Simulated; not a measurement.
Someone proposes this structure and relaxes it. TiBr4 (intended: SMILES [Br][Ti]([Br])([Br])[Br]), positions of Ti1 and Br5 exchanged.

```xyz
5

Ti    -1.5510    -1.7525    -0.0723
Br     1.8524    -0.5411    -1.3288
Br     0.6953     0.3349     2.2071
Br    -0.9966     1.9573    -0.8080
Br     0.0000     0.0015     0.0019
```
Charge 0, spin multiplicity 1.

Question: Describe the outcome of relaxing it with PBE0/def2-TZVP, restricted.

Answer: After 16 energy evaluations the energy has fallen by 1331.7 kJ/mol and the intended bonds are there. Against the start: No longer counted as bonds: Br2–Br5 (2.34 → 3.78 Å), Br3–Br5 (2.34 → 3.78 Å), Br4–Br5 (2.34 → 3.78 Å). Newly counted as bonds: Ti1–Br2 (3.82 → 2.32 Å), Ti1–Br3 (3.82 → 2.32 Å), Ti1–Br4 (3.82 → 2.32 Å). The end point (Td): minimum.

Final geometry:
Bonds (Å): Ti1–Br2 2.316, Ti1–Br3 2.316, Ti1–Br4 2.316, Ti1–Br5 2.316; angles (°): Br2–Ti1–Br3 109.5, Br2–Ti1–Br4 109.5, Br2–Ti1–Br5 109.5, Br3–Ti1–Br4 109.5, Br3–Ti1–Br5 109.4, Br4–Ti1–Br5 109.4.

The atoms move far: Br5 leaves the centre, passing between the other three Br atoms, and Ti takes its place, with the energy falling steadily on the way. Bonds are judged by distance (1.2 times the sum of covalent radii, 1.32 for bridging hydrogen, 1.5 where pieces are held stiffly; atoms across a flat four-ring of two O, N, S or halogen bridges, and doubly bridged s-block atoms, are not joined).
